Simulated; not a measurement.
Results of a calculation; reference values are marked as such.
Species: the praseodymium ion Pr3+. Configuration: [Xe] 4f2 (the NIST ground configuration). Code: a radial shooting solver on a logarithmic mesh with Libxc functionals. Model: scalar-relativistic Kohn-Sham, Wu-Cohen GGA, spin-unpolarised, spherical densities, point nucleus.

Local quantities along the radius. ELF = 1/(1 + alpha^2) is the electron localisation function; alpha = (tau - tau_W)/tau_unif compares the Pauli kinetic energy density with that of the uniform gas; -r V(r) is the screened charge that the Kohn-Sham potential presents (atomic units). tau is taken from the large components.

| r (bohr) | ELF | alpha | -r V(r) |
|---|---|---|---|
| 0.002243 | 0.999 | 0.02703 | 58.31 |
| 0.002967 | 0.999 | 0.03020 | 58.08 |
| 0.003926 | 0.999 | 0.03542 | 57.76 |
| 0.005195 | 0.998 | 0.04411 | 57.35 |
| 0.006818 | 0.997 | 0.05865 | 56.84 |
| 0.009021 | 0.993 | 0.08625 | 56.16 |
| 0.01194 | 0.980 | 0.1422 | 55.28 |
| 0.01567 | 0.936 | 0.2614 | 54.22 |
| 0.02073 | 0.773 | 0.5426 | 52.85 |
| 0.02743 | 0.461 | 1.081 | 51.17 |
| 0.036 | 0.323 | 1.446 | 49.17 |
| 0.04764 | 0.472 | 1.058 | 46.74 |
| 0.06303 | 0.705 | 0.6474 | 43.90 |
| 0.0834 | 0.723 | 0.6194 | 40.58 |
| 0.1095 | 0.473 | 1.056 | 36.95 |
| 0.1448 | 0.347 | 1.371 | 32.87 |
| 0.1916 | 0.633 | 0.7607 | 28.64 |
| 0.2515 | 0.751 | 0.5761 | 24.47 |
| 0.3328 | 0.391 | 1.247 | 20.29 |
| 0.4404 | 0.273 | 1.633 | 16.31 |
| 0.578 | 0.721 | 0.6221 | 12.85 |
| 0.7648 | 0.654 | 0.7276 | 9.686 |
| 1.012 | 0.300 | 1.528 | 7.267 |
| 1.339 | 0.478 | 1.046 | 5.645 |
| 1.757 | 0.757 | 0.5669 | 4.619 |
| 2.325 | 0.623 | 0.7779 | 3.961 |
| 3.077 | 0.158 | 2.312 | 3.511 |
| 4.038 | 0.006 | 13.33 | 3.339 |
| 5.343 | 0.000 | 210.6 | 3.110 |

On this mesh the ELF has minima near r = 0.036, 0.14, 0.38, 1.0 bohr, which separate the shells, and maxima near 0.072 (0.75), 0.25 (0.75), 0.67 (0.75), 1.8 (0.76).

Self-consistent cycle (total energy in hartree, residual of the potential): 1: -9229.160051, 1e+01; 2: -9233.715233, 5e+00; 3: -9235.043836, 5e-01; 4: -9235.040653, 3e-01; 5: -9235.055156, 6e-02; 6: -9235.057707, 4e-03; 7: -9235.057714, 5e-04; 8: -9235.057715, 2e-04; 9: -9235.057714, 1e-05; 10: -9235.057714, 9e-06; 11: -9235.057714, 2e-06; 12: -9235.057714, 4e-07; 13: -9235.057714, 5e-09.

Cost: the calculation behind this took 0.13 s on one thread of Arm Neoverse V2. The host was shared, so the time is rough.
